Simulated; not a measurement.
Input (CAM-B3LYP/def2-TZVPD):

Input:
```yaml
crystal:
  periodic: [false, false, false]
  atoms:
    - {symbol: C, position_ang: [1.50585401, 0.04415490, -0.29924590]}
    - {symbol: C, position_ang: [0.12096060, 0.00834657, -0.07305666]}
    - {symbol: F, position_ang: [-0.54724594, -1.05365661, -0.65398793]}
    - {symbol: F, position_ang: [-0.41237830, -0.13475608, 1.33470417]}
    - {symbol: F, position_ang: [-0.56897929, 1.14959353, -0.43825548]}
    - {symbol: H, position_ang: [1.98931034, 0.92568671, 0.11479107]}
    - {symbol: H, position_ang: [2.00723373, -0.89132309, -0.06312245]}
basis:
  gaussian:
    orbitals: def2-TZVPD
hamiltonian:
  xc: {name: CAM-B3LYP}
total_charge: -1
output: {forces: true}
```

End of the output:

```
integrals: 0.14 GiB planned
1041 factors; their error is unknown
integrals: 0.18 GiB planned
352 factors; integrals over basis functions are off by at most 3.0e-5 eV
0.35 GiB of the device are held for the grids
1.41 GiB of device memory are held for the factors and their scratch space
mean field: 0.95 GiB planned
mean field evaluation 1: about -10253.2763 eV, gradient 5.1e1 eV
mean field evaluation 2: about -10251.2396 eV, gradient 5.9e1 eV
mean field evaluation 4: about -10258.7935 eV, gradient 3.4e0 eV
mean field evaluation 8: about -10258.8089 eV, gradient 4.2e-2 eV
mean field evaluation 16: about -10258.8160 eV, gradient 6.8e-5 eV
mean field -10258.81599949 eV, -377.0045343060 hartree, gradient 6.8e-5 eV, S^2 0.000000; 0 other end points of the search recorded, 0 dependent functions left out
the calculation of the forces begins
reference -10258.81612959 eV, -377.0045390871 hartree; 21, 21 occupied and 191, 191 virtual orbitals, 1041 factors
Total energy: -10258.81612959 eV, -377.0045390871 hartree
Atom 0 at     1.505854     0.044155    -0.299246 Å, force    -0.109667    -0.016485     0.157309 eV/Å
Atom 1 at     0.120961     0.008347    -0.073057 Å, force    -0.307534    -0.004621     0.016211 eV/Å
Atom 2 at    -0.547246    -1.053657    -0.653988 Å, force     0.154296     0.302375     0.179151 eV/Å
Atom 3 at    -0.412378    -0.134756     1.334704 Å, force     0.168064     0.041137    -0.403199 eV/Å
Atom 4 at    -0.568979     1.149594    -0.438255 Å, force     0.160517    -0.328306     0.117397 eV/Å
Atom 5 at     1.989310     0.925687     0.114791 Å, force    -0.032522    -0.029107    -0.036574 eV/Å
Atom 6 at     2.007234    -0.891323    -0.063122 Å, force    -0.033154     0.035007    -0.030296 eV/Å
Dipole moment:    -0.360622    -0.016059     0.127679 e Å
```
